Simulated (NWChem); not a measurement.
System: AlAsH₆O; SMILES of its parts [AsH3].[OH][AlH2]

The following NWChem deck was run.

```
start job
memory heap 200 mb stack 900 mb global 1100 mb
geometry units angstroms
  Al    -0.938438     0.190113     1.349128
  H     -0.744631    -1.170427     2.052719
  H     -2.199544     0.420092     0.470664
  O     -0.119019     1.524718     1.844512
  H      0.332401     2.290112     2.173962
  As     0.390586    -0.399973    -0.873929
  H      1.353132    -0.674396    -2.007393
  H     -0.117263     0.808197    -1.584659
  H     -0.646614    -1.234600    -1.538305
end
basis spherical
  * library 6-31g*
end
dft
  xc b3lyp
  iterations 150
end
driver
  maxiter 120
end
task dft optimize
task dft freq
```

Excerpt of the output:

```
             Northwest Computational Chemistry Package (NWChem) 7.3.0
             --------------------------------------------------------

 C1  symmetry detected

                             Geometry "geometry" -> ""
                             -------------------------

 Output coordinates in angstroms (scale by  1.889725989 to convert to a.u.)

  No.       Tag          Charge          X              Y              Z
 ---- ---------------- ---------- -------------- -------------- --------------
    1 Al                  13.0000    -0.62383085     1.46051896     0.01383882
    2 H                    1.0000    -1.49949836     1.43318130     1.28510969
    3 H                    1.0000    -1.28417229     1.21276791    -1.37091613
    4 O                    8.0000     0.85630117     2.17269935     0.01946015
    5 H                    1.0000     1.68859831     2.62568961     0.03451320
    6 As                  33.0000     0.06951759    -1.10367083     0.04005717
    7 H                    1.0000     0.64272021    -2.49156982     0.21815419
    8 H                    1.0000     0.61680144    -1.04478044    -1.34548777
    9 H                    1.0000    -1.19913788    -1.68249257    -0.47884575

 Effective nuclear repulsion energy (a.u.)     241.4736445108

                                Z-matrix (autoz)
                                --------

 Units are Angstrom for bonds and degrees for angles

      Type          Name      I     J     K     L     M      Value
      ----------- --------  ----- ----- ----- ----- ----- ----------
    1 Stretch                  1     2                       1.54391
    2 Stretch                  1     3                       1.55402
    3 Stretch                  1     4                       1.64257
    4 Stretch                  1     6                       2.65641
    5 Stretch                  4     5                       0.94771
    6 Stretch                  6     7                       1.51213
    7 Stretch                  6     8                       1.49088
    8 Stretch                  6     9                       1.48788
    9 Bend                     1     6     7               170.43007
   10 Bend                     1     6     8                92.78062
   11 Bend                     1     6     9                98.59940
   12 Bend                     2     1     3               119.33352
   13 Bend                     2     1     4               121.06064
   14 Bend                     2     1     6                97.05483
   15 Bend                     3     1     4               117.06988
   16 Bend                     3     1     6                88.04084
   17 Bend                     4     1     6               100.56169
   18 Bend                     5     1     2               120.52310
   19 Bend                     5     1     3               117.27829
   20 Bend                     5     1     6               101.60599
   21 Bend                     7     6     8                90.37591
   22 Bend                     7     6     9                90.41423
   23 Bend                     8     6     9                90.24379
   24 Torsion                  1     2     4     5         174.86781
   25 Torsion                  2     1     6     7         -83.26716
   26 Torsion                  2     1     6     8         167.61046
   27 Torsion                  2     1     6     9          76.94276
   28 Torsion                  1     3     4     5        -174.21471
   29 Torsion                  3     1     6     7         157.41294
   30 Torsion                  3     1     6     8          48.29056
   31 Torsion                  3     1     6     9         -42.37713
   32 Torsion                  4     1     6     7          40.23134
   33 Torsion                  4     1     6     8         -68.89104
   34 Torsion                  4     1     6     9        -159.55873
   35 Torsion                  1     6     4     5         178.99704

                           NWChem Geometry Optimization
                           ----------------------------

 maximum gradient threshold         (gmax) =   0.000450
 rms gradient threshold             (grms) =   0.000300
 maximum cartesian step threshold   (xmax) =   0.001800
 rms cartesian step threshold       (xrms) =   0.001200
 fixed trust radius                (trust) =   0.300000
 source of zmatrix                         =   autoz

          -------------------
          Energy Minimization
          -------------------

 Using diagonal initial Hessian
 Scaling for Hessian diagonals: bonds = 1.00  angles = 0.25  torsions = 0.10

          --------
          Step   0

                                 NWChem DFT Module
                                 -----------------

 Summary of "ao basis" -> "ao basis" (spherical)
 ------------------------------------------------------------------------------
       Tag                 Description            Shells   Functions and Types
 ---------------- ------------------------------  ------  ---------------------
 Al                          6-31g*                  8       18   4s3p1d
 H                           6-31g*                  2        2   2s
 O                           6-31g*                  6       14   3s2p1d
 As                          6-31g*                 12       32   5s4p3d

            General Information
            -------------------
          SCF calculation type: DFT
          Wavefunction type:  closed shell.
          No. of atoms     :     9
          No. of electrons :    60
           Alpha electrons :    30
            Beta electrons :    30
          Charge           :     0
          Spin multiplicity:     1
          Use of symmetry is: off; symmetry adaption is: off
          Maximum number of iterations: 150
          AO basis - number of functions:    76
                     number of shells:    38
          Convergence on energy requested:  1.00D-06
          Convergence on density requested:  1.00D-05
          Convergence on gradient requested:  5.00D-04

              XC Information
              --------------
                         B3LYP Method XC Potential
                     Hartree-Fock (Exact) Exchange  0.200
                        Slater Exchange Functional  0.800 local
                    Becke 1988 Exchange Functional  0.720 non-local
              Lee-Yang-Parr Correlation Functional  0.810
                  VWN I RPA Correlation Functional  0.190 local

             Grid Information
             ----------------
          Grid used for XC integration:  medium
          Radial quadrature: Mura-Knowles
          Angular quadrature: Lebedev.
          Tag              B.-S. Rad. Rad. Pts. Rad. Cut. Ang. Pts.
          ---              ---------- --------- --------- ---------
          Al                  1.25       88          10.0       590
          H                   0.35       45          12.0       434
          O                   0.60       49          11.0       434
          As                  1.15      112          11.0       590
          Grid pruning is: on
          Number of quadrature shells:   519
          Spatial weights used:  Erf1

      Superposition of Atomic Density Guess
      -------------------------------------

 Sum of atomic energies:       -2553.44784584

      Non-variational initial energy
      ------------------------------

 Total energy =   -2554.272575
 1-e energy   =   -4036.866631
 2-e energy   =    1241.120411
 HOMO         =      -0.332732
 LUMO         =       0.019155

[...]

      ----------------------
      Optimization converged
      ----------------------

  Step       Energy      Delta E   Gmax     Grms     Xrms     Xmax
  ---- ---------------- -------- -------- -------- -------- --------
@   26   -2556.90994273  9.7D-09  0.00002  0.00000  0.00039  0.00083
                                     ok       ok       ok       ok

                                Z-matrix (autoz)
                                --------

 Units are Angstrom for bonds and degrees for angles

      Type          Name      I     J     K     L     M      Value     Gradient
      ----------- --------  ----- ----- ----- ----- ----- ---------- ----------
    1 Stretch                  1     2                       1.59780    0.00001
    2 Stretch                  1     3                       1.58875   -0.00002
    3 Stretch                  1     4                       1.73366    0.00000
    4 Stretch                  1     6                       2.80343    0.00000
    5 Stretch                  4     5                       0.96556   -0.00001
    6 Stretch                  6     7                       1.52301   -0.00000
    7 Stretch                  6     8                       1.52125    0.00000
    8 Stretch                  6     9                       1.52223    0.00000
    9 Bend                     1     6     7               123.29169    0.00000
   10 Bend                     1     6     8               119.25824   -0.00000
   11 Bend                     1     6     9               120.89555    0.00000
   12 Bend                     2     1     3               122.35685   -0.00000
   13 Bend                     2     1     4               118.99197   -0.00000
   14 Bend                     2     1     6                95.06397   -0.00000
   15 Bend                     3     1     4               115.33852   -0.00000
   16 Bend                     3     1     6                92.71161    0.00000
   17 Bend                     4     1     6               100.58719    0.00000
   18 Bend                     5     1     2                97.84338    0.00000
   19 Bend                     5     1     3               135.86304   -0.00000
   20 Bend                     5     1     6               101.78225   -0.00000
   21 Bend                     7     6     8                95.47998    0.00000
   22 Bend                     7     6     9                95.65147   -0.00000
   23 Bend                     8     6     9                95.80546   -0.00000
   24 Torsion                  1     2     4     5        -174.18332    0.00000
   25 Torsion                  2     1     6     7         -58.32665    0.00000
   26 Torsion                  2     1     6     8        -178.24932   -0.00000
   27 Torsion                  2     1     6     9          63.69447    0.00000
   28 Torsion                  1     3     4     5         -22.45711    0.00000
   29 Torsion                  3     1     6     7         178.84752    0.00000
   30 Torsion                  3     1     6     8          58.92485   -0.00000
   31 Torsion                  3     1     6     9         -59.13136    0.00000
   32 Torsion                  4     1     6     7          62.44223    0.00000
   33 Torsion                  4     1     6     8         -57.48044   -0.00000
   34 Torsion                  4     1     6     9        -175.53665    0.00000
   35 Torsion                  1     6     4     5         109.62248   -0.00000

                         Geometry "geometry" -> "geometry"
                         ---------------------------------

 Output coordinates in angstroms (scale by  1.889725989 to convert to a.u.)

  No.       Tag          Charge          X              Y              Z
 ---- ---------------- ---------- -------------- -------------- --------------
    1 Al                  13.0000    -0.60134058     1.60629983    -0.07962407
    2 H                    1.0000    -1.24748082     1.47281418     1.37559572
    3 H                    1.0000    -1.48323604     1.65675050    -1.40016654
    4 O                    8.0000     1.00021018     2.25240299    -0.23186122
    5 H                    1.0000     1.49926260     2.42560937     0.57638070
    6 As                  33.0000    -0.08158941    -1.13299212    -0.37181780
    7 H                    1.0000     0.79044291    -1.92597683     0.59270666
    8 H                    1.0000     0.60959299    -1.62820917    -1.63325930
    9 H                    1.0000    -1.21856251    -2.14435527    -0.41207058

 Effective nuclear repulsion energy (a.u.)     230.8145279504

                Final and change from initial internal coordinates
                --------------------------------------------------

[...]

 Rotational Constants
 --------------------
 A=   0.414688 cm-1  (  0.596630 K)
 B=   0.060506 cm-1  (  0.087053 K)
 C=   0.055274 cm-1  (  0.079526 K)

 Temperature                      =   298.15K
 frequency scaling parameter      =   1.0000

 Zero-Point correction to Energy  =   31.966 kcal/mol  (  0.050941 au)
 Thermal correction to Energy     =   36.679 kcal/mol  (  0.058452 au)
 Thermal correction to Enthalpy   =   37.271 kcal/mol  (  0.059396 au)

 Total Entropy                    =   86.228 cal/mol-K
   - Translational                =   40.340 cal/mol-K (mol. weight = 123.9450)
   - Rotational                   =   26.544 cal/mol-K (symmetry #  =        1)
   - Vibrational                  =   19.344 cal/mol-K

 Cv (constant volume heat capacity) =   23.802 cal/mol-K
   - Translational                  =    2.979 cal/mol-K
   - Rotational                     =    2.979 cal/mol-K
   - Vibrational                    =   17.843 cal/mol-K

[normal modes left out]

 ----------------------------------------------------------------------------
 Normal Eigenvalue ||           Projected Infra Red Intensities
  Mode   [cm**-1]  || [atomic units] [(debye/angs)**2] [(KM/mol)] [arbitrary]
 ------ ---------- || -------------- ----------------- ---------- -----------
    1       -0.000 ||    0.000570           0.013         0.555       0.076
    2       -0.000 ||    0.000058           0.001         0.056       0.008
    3        0.000 ||    0.001938           0.045         1.889       0.260
    4        0.000 ||    0.000821           0.019         0.800       0.110
    5        0.000 ||    0.000510           0.012         0.497       0.068
    6        0.000 ||    0.002231           0.051         2.175       0.299
    7       50.555 ||    0.000219           0.005         0.214       0.029
    8       85.079 ||    0.000400           0.009         0.389       0.054
    9      140.580 ||    0.009954           0.230         9.703       1.335
   10      174.471 ||    0.006358           0.147         6.198       0.853
   11      267.241 ||    0.008908           0.206         8.684       1.195
   12      336.253 ||    0.095870           2.212        93.458      12.862
   13      460.638 ||    0.029544           0.682        28.801       3.964
   14      511.836 ||    0.077881           1.797        75.922      10.449
   15      654.293 ||    0.603965          13.934       588.775      81.031
   16      731.854 ||    0.258182           5.956       251.688      34.639
   17      751.257 ||    0.038752           0.894        37.777       5.199
   18      833.572 ||    0.130198           3.004       126.923      17.468
   19      935.745 ||    0.027281           0.629        26.595       3.660
   20     1019.792 ||    0.008947           0.206         8.722       1.200
   21     1021.387 ||    0.009591           0.221         9.350       1.287
   22     1895.702 ||    0.205892           4.750       200.714      27.623
   23     1933.270 ||    0.181059           4.177       176.506      24.292
   24     2229.137 ||    0.097502           2.249        95.050      13.081
   25     2254.140 ||    0.091286           2.106        88.990      12.247
   26     2260.053 ||    0.083281           1.921        81.186      11.173
   27     3824.170 ||    0.041256           0.952        40.218       5.535
 ----------------------------------------------------------------------------
```

Level: B3LYP/6-31G* (spherical d).
